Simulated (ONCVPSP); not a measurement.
## Pseudopotential generation for Dy (Z = 66): ONCV, PBE, scalar-relativistic.

Input for ONCVPSP 4.0.1:

```
# ATOM AND REFERENCE CONFIGURATION
# atsym  z   nc   nv     iexc    psfile
  Dy 66.00    9    4        4      upf
#
#   n    l    f
    1    0    2.00
    2    0    2.00
    2    1    6.00
    3    0    2.00
    3    1    6.00
    3    2   10.00
    4    0    2.00
    4    1    6.00
    4    2   10.00
    4    3   10.00
    5    0    2.00
    5    1    6.00
    6    0    2.00
#
# PSEUDOPOTENTIAL AND OPTIMIZATION
# lmax
    3
#
#   l,   rc,      ep,       ncon, nbas, qcut
    0    1.75    0.00    4    6    5.30
    1    1.55    0.00    3    6    5.20
    2    1.60    0.25    4    9    5.00
    3    0.95    0.00    4    8   19.10
#
# LOCAL POTENTIAL
# lloc, lpopt,  rc(5),   dvloc0
    4    5    0.60    0.00
#
# VANDERBILT-KLEINMAN-BYLANDER PROJECTORs
# l, nproj, debl
    0    2    2.00
    1    3    2.10
    2    2    0.70
    3    2    1.70
#
# MODEL CORE CHARGE
# icmod, fcfact, rcfact
    3    5.50    1.65
#
# LOG DERIVATIVE ANALYSIS
# epsh1, epsh2, depsh
   -3.00    5.00    0.02
#
# OUTPUT GRID
# rlmax, drl
    6.00    0.01
#
# TEST CONFIGURATIONS
# ncnf
    4
# nvcnf
#   n    l    f
    4
    4    3   10.00
    5    0    2.00
    5    1    6.00
    6    0    1.00
#
    4
    4    3   10.00
    5    0    2.00
    5    1    6.00
    6    0    0.00
#
    4
    4    3    9.00
    5    0    2.00
    5    1    6.00
    6    0    0.00
#
    4
    4    3   10.00
    5    0    1.00
    5    1    6.00
    6    0    2.00
#
```

Command:

```bash
oncvpsp.x < Dy.dat > Dy.out
```

Resulting log (shortened: citation, most of the input echo, consistency checks and plot data are left out):

```
ONCVPSP  (Optimized Norm-Conservinng Vanderbilt PSeudopotential)
scalar-relativistic version 4.0.1

test_data: must have ncon+3 <= nbas <= ncon+5, l=   0
 for nproj=2
ERROR: test_data found   1 ERROR; stopping
```

The run stopped because the input breaks a rule of the program on the basis size: nbas must lie between ncon + 3 and ncon + 5.

The run took about 0.01 s on one core of a shared server CPU.
